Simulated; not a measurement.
The mean radii <r> (bohr) of the occupied orbitals of an atom or ion are listed with their occupations. Calculated with a radial shooting solver on a logarithmic mesh with Libxc functionals: Dirac Kohn-Sham, relativistic LDA (MacDonald-Vosko exchange, VWN5 correlation), spin-unpolarised, spherical densities, finite nucleus; Fermi nuclear charge, rms radius of each element as measured or else 0.836 A^(1/3) + 0.57 fm.

orbital  occ.      <r>
1s1/2       2  0.01488
2s1/2       2  0.06152
2p1/2       2  0.05013
2p3/2       4  0.05951
3s1/2       2   0.1552
3p1/2       2   0.1456
3p3/2       4   0.1608
3d3/2       4   0.1380
3d5/2       3   0.1426

Name the element and its charge. Open shells, if any, fill j = l - 1/2 first.

Answer. Z = 87, francium, charge +62: Fr62+ in [Ar] 3d7. The 1s radius gives Z: for a bare nucleus <r> = (2 gamma + 1)/(2Z) with gamma = sqrt(1 - (Z/c)^2), 0.01463 bohr for Z = 87, and screening makes it slightly larger (0.01488 here). The occupations add up to 25, and the charge is Z minus that.

Time and hardware: the calculation behind this took 0.07 s of wall time on one thread (processor not recorded).
